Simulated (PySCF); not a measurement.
# Levels along the 13-electron series

One electron added to the closed shell [Ne] 3s2: EOM-EA-CCSD calculated with PySCF 2.14, two-component X2C-1e with screened spin-orbit coupling, each ion in its own even-tempered basis, 1s2 frozen, the virtual space cut to natural spinors and corrected at second order; no Breit or QED terms. Binding energy of 3p1/2 and energies of the other levels above it, in eV.

| ion | 3p1/2 binding | 3p3/2 − 3p1/2 | 3d5/2 − 3p1/2 | NIST ionisation energy |
| --- | --- | --- | --- | --- |
| Fm⁸⁷⁺ | 14419.2 | 1636.6 | 2298.7 | 14400 ± 250 (t) |
| Md⁸⁸⁺ | 14802.7 | 1724.7 | 2406.1 | 14800 ± 300 (t) |
| No⁸⁹⁺ | 15194.9 | 1817.5 | 2519.4 | 15200 ± 300 (t) |
| Lr⁹⁰⁺ | 15594.9 | 1914.6 | 2636.9 | 15600 ± 300 (t) |
| Rf⁹¹⁺ | 16004.1 | 2017.0 | 2760.4 | 16000 ± 300 (t) |
| Db⁹²⁺ | 16422.3 | 2124.5 | 2890.1 | 16400 ± 400 (t) |
| Bh⁹⁴⁺ | 17286.1 | 2355.8 | 3167.0 | 17300 ± 400 (t) |
| Hs⁹⁵⁺ | 17732.4 | 2480.2 | 3314.7 | 17700 ± 400 (t) |
| Mt⁹⁶⁺ | 18189.5 | 2611.2 | 3470.5 | 18200 ± 400 (t) |

**Question.** Estimate the missing row, Sg⁹³⁺.

**Answer.** The calculation gives 3p1/2 binding 16849.1; 3p3/2 − 3p1/2 2237.1; 3d5/2 − 3p1/2 3024.9. The NIST ionisation energy is 16800 ± 400 (t).

Each ion has its own basis, which adds noise of up to about 0.1 % of the binding energies along the series.

The 3p interval goes from 1637 to 2611 eV, as Z to the power 5.42; a hydrogen-like ion gives 4, and the power is higher where the screened charge Z − σ still grows faster than Z or where Zα is large.

NIST values marked (s) are semi-empirical, (t) theoretical.
